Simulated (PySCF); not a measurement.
Species: 2H-pyran-2-one, C5H4O2.
Cartesian coordinates in Å at the GFN2-xTB level; atoms count from 1:
```xyz
11
C5H4O2 angstrom
O     -1.9050   -1.9317   -0.1830
C     -1.0398   -1.0989   -0.1044
C     -1.2331    0.3336   -0.0037
C     -0.1842    1.1814    0.0791
C      1.1415    0.6626    0.0703
C      1.2927   -0.6746   -0.0247
O      0.2776   -1.5287   -0.1098
H     -2.2568    0.6711    0.0005
H     -0.3339    2.2483    0.1531
H      1.9949    1.3139    0.1371
H      2.2516   -1.1744   -0.0404
```

Method used: TDDFT CAM-B3LYP/def2-SVPD, vertical, gas phase, core orbitals frozen in the response (PySCF).

Computed states:

| state | E (eV) | f |
| --- | --- | --- |
| S1 | 4.61 | 0.137 |
| S2 | 5.04 | 0.0001 |
| S3 | 6.35 | 0.136 |
| S4 | 6.53 | 0.0010 |
| S5 | 6.58 | 0.0029 |
| S6 | 7.28 | 0.0028 |
| S7 | 7.39 | 0.020 |
| S8 | 7.55 | 0.0011 |

Each state is given a Gaussian of 0.25 eV full width at half maximum, with ε(max) = 2.175×10⁸ f / Δν̃ (Δν̃ the width in cm⁻¹). The cross-section is σ = 3.8235×10⁻²¹ ε cm², given in Mb (10⁻¹⁸ cm²). The width is an assumption, not a result. The curve ends short of the highest state used, and states not computed would add to its high-energy end.

**Question.** What does the envelope look like, and where are its maxima?

**Answer.** 
(E (eV), σ (Mb)): (4.24, 0.11), (4.33, 1.56), (4.43, 12.48), (4.52, 37.96), (4.61, 56.27), (4.71, 37.51), (4.80, 12.20), (4.89, 1.94), (4.99, 0.13), (5.08, 0.03), (5.17, 0.01), (5.27, 0.00), (5.36, 0.00), (5.46, 0.00), (5.55, 0.00), (5.64, 0.00), (5.74, 0.00), (5.83, 0.00), (5.92, 0.01), (6.02, 0.43), (6.11, 4.23), (6.20, 20.29), (6.30, 49.90), (6.39, 52.82), (6.48, 28.02), (6.58, 7.07), (6.67, 1.61), (6.77, 0.29), (6.86, 0.04), (6.95, 0.01)

Maxima: 269 nm (4.61 eV), ε about 15000, made up of S1 (100%); 195 nm (6.35 eV), ε about 15000, made up of S3 (100%) (ε in L mol⁻¹ cm⁻¹; maxima over ε = 5, shares over 10%). At its high-energy end, 6.95 eV, the curve is still rising (ε about 3.4, from S5, S6 and S7).

**Question.** Coming from long wavelengths, where does ε first pass 100 L mol⁻¹ cm⁻¹?

**Answer.** At about 290 nm (4.28 eV), 0.34 eV below S1.

**Question.** On this curve, what absorbance would a 10⁻³ mol/L sample give at 280 nm over a 1 cm path?

**Answer.** 280 nm is 4.428 eV, where ε is about 3200 L mol⁻¹ cm⁻¹, so A = ε c l ≈ 3.2 (Beer–Lambert, with the gas-phase spectrum and the assumed width).

**Question.** What would ε be at 4.61 eV, the highest of these maxima, with half the width (0.125 eV)?

**Answer.** About 29400 L mol⁻¹ cm⁻¹ against 14700, a factor of about 1.99; a lone state at its own centre would give exactly 2.

The TDDFT CAM-B3LYP/def2-SVPD run behind this (11 atoms in its input) took 24 s of wall time on one thread (processor not recorded).
